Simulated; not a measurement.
Q: All-electron atom: Fr46+ in [Kr] 4d5. Calculated with a radial shooting solver on a logarithmic mesh with Libxc functionals: Dirac Kohn-Sham, LDA (Slater exchange, Perdew-Zunger correlation), spin-unpolarised, spherical densities, finite nucleus; open shells fill j = l - 1/2 first; Fermi nuclear charge, rms radius 5.6951 fm. Some entries of the table are withheld. Estimate them.

| orbital | occ. | eigenvalue (hartree) | <r> (bohr) | r(max) (bohr) |
|---|---|---|---|---|
| 1s1/2 | 2 | -3794.144 | 0.01482 | 0.008962 |
| 2s1/2 | 2 | -760.2267 | 0.06150 | (1) |
| 2p1/2 | 2 | (2) | 0.05011 | 0.03816 |
| 2p3/2 | 4 | (3) | 0.05965 | 0.04647 |
| 3s1/2 | 2 | -246.8765 | 0.1585 | 0.1481 |
| 3p1/2 | 2 | -235.7448 | 0.1492 | 0.1374 |
| 3p3/2 | 4 | -210.9458 | 0.1657 | 0.1537 |
| 3d3/2 | 4 | -193.0552 | 0.1432 | 0.1186 |
| 3d5/2 | 6 | -187.8539 | 0.1481 | 0.1230 |
| 4s1/2 | 2 | -111.1140 | 0.3230 | 0.3172 |
| 4p1/2 | 2 | -106.1858 | 0.3186 | 0.3118 |
| 4p3/2 | 4 | -98.30516 | 0.3439 | 0.3386 |
| 4d3/2 | 4 | -90.53886 | (4) | 0.3214 |
| 4d5/2 | 1 | -88.90373 | (5) | 0.3286 |
| 4f5/2 | 0 | -79.74238 | 0.3083 | 0.2671 |
| 4f7/2 | 0 | -79.24899 | 0.3113 | 0.2699 |
| 5s1/2 | 0 | -62.67545 | 0.5584 | 0.5736 |
| 5p1/2 | 0 | (6) | 0.5601 | (7) |
| 5p3/2 | 0 | (8) | 0.5933 | (9) |
| 5d3/2 | 0 | (10) | 0.5922 | 0.6117 |
| 5d5/2 | 0 | (11) | 0.6010 | 0.6215 |

A: 
(1) 2s1/2 r(max) (bohr): 0.05281
(2) 2p1/2 eigenvalue (hartree): -735.4484
(3) 2p3/2 eigenvalue (hartree): -628.6298
(4) 4d3/2 <r> (bohr): 0.3315
(5) 4d5/2 <r> (bohr): 0.3385
(6) 5p1/2 eigenvalue (hartree): -60.31737
(7) 5p1/2 r(max) (bohr): 0.5757
(8) 5p3/2 eigenvalue (hartree): -56.95835
(9) 5p3/2 r(max) (bohr): 0.6128
(10) 5d3/2 eigenvalue (hartree): -53.26500
(11) 5d5/2 eigenvalue (hartree): -52.54921

Run time: the run behind this needed 0.11 s of wall time on one thread of Arm Neoverse V2. The host was shared, so the time is rough.
